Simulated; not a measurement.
Results of a calculation; reference values are marked as such.
All-electron atom: Cf89+ in [He] 2s2 2p5. Level of theory: Dirac Kohn-Sham, BLYP, spin-unpolarised, spherical densities, finite nucleus; open shells fill j = l - 1/2 first; Fermi nuclear charge, rms radius 5.84 fm (estimated from 0.836 A^(1/3) + 0.57 fm) (a radial shooting solver on a logarithmic mesh with Libxc functionals).

Unscreened Slater integrals over Kohn-Sham orbitals (eV). Large and small components are both included. Empty in this configuration: 3s1/2.

integral          value
F0(2p3/2,2p3/2)  487.54
F2(2p3/2,2p3/2)  231.60
F0(2p3/2,2p1/2)  540.37
G2(2p3/2,2p1/2)  215.68
F0(2p3/2,2s1/2)  485.69
G1(2p3/2,2s1/2)  275.17
F0(2p3/2,1s1/2)  666.13
G1(2p3/2,1s1/2)  103.55
F0(2p3/2,3s1/2)  256.66
G1(2p3/2,3s1/2)  27.261
F0(2p1/2,2p1/2)  623.26
F0(2p1/2,2s1/2)  541.13
G1(2p1/2,2s1/2)  259.27
F0(2p1/2,1s1/2)  883.64
G1(2p1/2,1s1/2)  134.00
F0(2p1/2,3s1/2)  269.15
G1(2p1/2,3s1/2)  27.840
F0(2s1/2,2s1/2)  493.39
F0(2s1/2,1s1/2)  733.11
G0(2s1/2,1s1/2)  103.00
F0(2s1/2,3s1/2)  258.67
G0(2s1/2,3s1/2)  27.271
F0(1s1/2,1s1/2)  2121.5
F0(1s1/2,3s1/2)  317.65
G0(1s1/2,3s1/2)  24.761
F0(3s1/2,3s1/2)  197.99

Timing: the run behind this took 0.04 s (wall time) on one thread (processor not recorded).
